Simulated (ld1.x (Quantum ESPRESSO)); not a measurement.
# u(r) = r·R(r): atom against pseudo-atom (Po)

Columns: radius, all-electron u(r) and pseudo u(r) of the 6p shell (level -6.05 eV) of polonium in the configuration [Xe] 4f14 5d10 6s1.75 6p4.25; LDA (PZ), non-relativistic, TM scheme, ld1.x (Quantum ESPRESSO) 7.5.

```json
{"r (bohr)": "0.120", "all-electron": "-0.1360", "pseudo": "0.0023"}
{"r (bohr)": "0.240", "all-electron": "0.1000", "pseudo": "0.0091"}
{"r (bohr)": "0.360", "all-electron": "0.1870", "pseudo": "0.0207"}
{"r (bohr)": "0.480", "all-electron": "-0.0075", "pseudo": "0.0374"}
{"r (bohr)": "0.600", "all-electron": "-0.2127", "pseudo": "0.0595"}
{"r (bohr)": "0.720", "all-electron": "-0.3108", "pseudo": "0.0874"}
{"r (bohr)": "0.840", "all-electron": "-0.2983", "pseudo": "0.1216"}
{"r (bohr)": "0.960", "all-electron": "-0.2104", "pseudo": "0.1625"}
{"r (bohr)": "1.080", "all-electron": "-0.0835", "pseudo": "0.2102"}
{"r (bohr)": "1.200", "all-electron": "0.0555", "pseudo": "0.2643"}
{"r (bohr)": "1.320", "all-electron": "0.1895", "pseudo": "0.3236"}
{"r (bohr)": "1.440", "all-electron": "0.3094", "pseudo": "0.3863"}
{"r (bohr)": "1.560", "all-electron": "0.4112", "pseudo": "0.4495"}
{"r (bohr)": "1.680", "all-electron": "0.4938", "pseudo": "0.5096"}
{"r (bohr)": "1.800", "all-electron": "0.5579", "pseudo": "0.5629"}
{"r (bohr)": "1.920", "all-electron": "0.6055", "pseudo": "0.6065"}
{"r (bohr)": "2.040", "all-electron": "0.6384", "pseudo": "0.6385"}
{"r (bohr)": "2.160", "all-electron": "0.6588", "pseudo": "0.6588"}
{"r (bohr)": "2.280", "all-electron": "0.6686", "pseudo": "0.6686"}
{"r (bohr)": "2.400", "all-electron": "0.6698", "pseudo": "0.6698"}
{"r (bohr)": "2.520", "all-electron": "0.6640", "pseudo": "0.6640"}
{"r (bohr)": "2.640", "all-electron": "0.6526", "pseudo": "0.6526"}
{"r (bohr)": "2.760", "all-electron": "0.6367", "pseudo": "0.6367"}
{"r (bohr)": "2.880", "all-electron": "0.6176", "pseudo": "0.6176"}
{"r (bohr)": "3.000", "all-electron": "0.5959", "pseudo": "0.5959"}
{"r (bohr)": "3.120", "all-electron": "0.5726", "pseudo": "0.5726"}
```

Problem. How many radial nodes do the two functions have?

Solution. The all-electron 6p function has n − l − 1 = 4 (the table is too coarse to show those close to the nucleus); the pseudo-wave has 0, since the states of the same l below it are removed with the core.

Problem. At about which radius was the pseudo-wave matched?

Solution. 2.20 bohr. The columns agree to 0.0005 from 2.04 bohr on; several derivatives are matched, so the curves merge somewhat inside the radius.

Problem. Is the pseudo-wave norm-conserving?

Solution. Yes: the TM scheme keeps the norm inside the radius equal to the all-electron one, which fixes the energy derivative of the logarithmic derivative at the level.

The run behind this needed 1.4 s of wall time on one thread (processor not recorded).
